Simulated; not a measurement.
A set of 12 reactions (hydrogenolysis), with CCSD(T)/CBS values in kJ/mol:

| reaction | ΔE |
| --- | --- |
| `[BH2][AlH][SbH2]` + H₂ → `[BH2][AlH2]` + `[SbH3]` | 57.2 |
| `CCCBr` + H₂ → `CCBr` + CH₄ | -65.7 |
| `[SiH3][SiH]1CO[SiH2]1` + H₂ → `C1O[SiH2][SiH2]1` + SiH₄ | -10.5 |
| `C=C[SiH2][GeH3]` + H₂ → `[SiH3][GeH3]` + `C=C` | -19.6 |
| `O[SiH](O)CCl` + H₂ → `O[SiH2]CCl` + H₂O | 91.8 |
| `CCCC(O)CCC` + H₂ → `CCCCCCC` + H₂O | -94.4 |
| `CCSC(C)C` + H₂ → `CCSCC` + CH₄ | -63.3 |
| `[CH3][Al]([NH2])[Cl]` + H₂ → `[NH2][AlH][Cl]` + CH₄ | -20.2 |
| `N#COC(O)O` + H₂ → `OCO` + `N#CO` | -45.4 |
| `FCCBS` + H₂ → `BS` + `CCF` | -20.2 |
| `NC[SiH](N)O` + H₂ → `NC[SiH2]N` + H₂O | 93.9 |
| `C/C=C/C(=O)OC` + H₂ → `C/C=C/C=O` + CH₃OH | 18.1 |

Program: an electronic-structure code. Geometries: PBE0-D4/def2-TZVP. ΔE: electronic, gas phase. CBS: MP2 limit from def2 TZ/QZ plus the TZ coupled-cluster correction, frozen cores. This one scheme is used for every species. Double bonds are as drawn, so ΔE can hold a change between cis and trans. Functionals use def2-TZVPP. B3LYP here is the variant with VWN-RPA as its local correlation; programs differ in this. def2 core potentials past Kr. For Br, Ge, Sb outer-core shells are correlated without core-valence functions, which leaves a few kJ/mol of doubt a bond. Scalar relativity is left out up to krypton. One conformer a species, not always the lowest.

(1) Give the mean, mean absolute and largest difference (level minus CCSD(T)/CBS, kJ/mol) for: PBE-D4, ωB97X-V, B2PLYP, PBE, r2SCAN, PBE0, B3LYP, HF/def2-TZVPP, MP2/def2-TZVPP, CCSD/def2-TZVPP, CCSD(T)/def2-TZVPP, MP2/def2-QZVPP, SCS-MP2/def2-QZVPP, CCSD/CBS(def2). (Best estimate.)

The largest T1 diagnostic in the set is 0.015, for `BS` (customary mark 0.02).

CCSD(T)/CBS is a level of theory with its own doubt, and the functionals carry their triple-zeta basis error, so these figures describe this set and don't rank the functionals.

Answers

(1) Computed: 
```json
{"level": "PBE-D4", "mean": "3.8", "mean absolute": "5.7", "largest": "14.2"}
{"level": "ωB97X-V", "mean": "-0.7", "mean absolute": "4.9", "largest": "-13.6"}
{"level": "B2PLYP", "mean": "-4.7", "mean absolute": "5.1", "largest": "-10.0"}
{"level": "PBE", "mean": "-1.8", "mean absolute": "4.7", "largest": "-8.9"}
{"level": "r2SCAN", "mean": "3.4", "mean absolute": "5.2", "largest": "15.2"}
{"level": "PBE0", "mean": "-4.7", "mean absolute": "4.9", "largest": "-10.2"}
{"level": "B3LYP", "mean": "-9.5", "mean absolute": "9.5", "largest": "-17.0"}
{"level": "HF/def2-TZVPP", "mean": "-20.1", "mean absolute": "20.1", "largest": "-34.9"}
{"level": "MP2/def2-TZVPP", "mean": "3.5", "mean absolute": "3.8", "largest": "5.8"}
{"level": "CCSD/def2-TZVPP", "mean": "-5.8", "mean absolute": "5.8", "largest": "-14.1"}
{"level": "CCSD(T)/def2-TZVPP", "mean": "-1.0", "mean absolute": "2.5", "largest": "-8.3"}
{"level": "MP2/def2-QZVPP", "mean": "4.0", "mean absolute": "4.1", "largest": "7.3"}
{"level": "SCS-MP2/def2-QZVPP", "mean": "-1.8", "mean absolute": "2.5", "largest": "-8.1"}
{"level": "CCSD/CBS(def2)", "mean": "-4.8", "mean absolute": "4.8", "largest": "-7.3"}
```

Wall times of runs on species here (2 to 24 atoms): PBE-D4/def2-TZVPP single point (33 runs), 0.1 to 9 s each on 2 to 4 threads, plus one NVIDIA H100 GPU for 4 of the runs; PBE0-D4/def2-TZVPP single point (33 runs), 0.05 to 10 s each on 2 to 4 threads, plus one NVIDIA H100 GPU for 4 of the runs; CCSD(T)/def2-QZVPP single point (11 runs), 0.15 s to 3.7 min each on 2 threads, plus one NVIDIA H100 GPU for 3 of the runs; CCSD(T)/def2-TZVPP single point (33 runs), 0.1 s to 12 min each on 2 to 4 threads, plus one NVIDIA H100 GPU for 4 of the runs; MP2/def2-QZVPP single point (22 runs), 4.4 to 44 s each on 2 to 4 threads, plus one NVIDIA H100 GPU for 4 of the runs; PBE0-D4/def2-TZVP vibrational analysis (22 runs), 0.15 s to 4.3 min each on 2 to 4 threads, plus one NVIDIA H100 GPU for one of the runs. They ran on various AMD EPYC, Arm Neoverse and Intel Xeon processors (where recorded). Some hosts and some GPUs were shared with other jobs. The program was a development build.
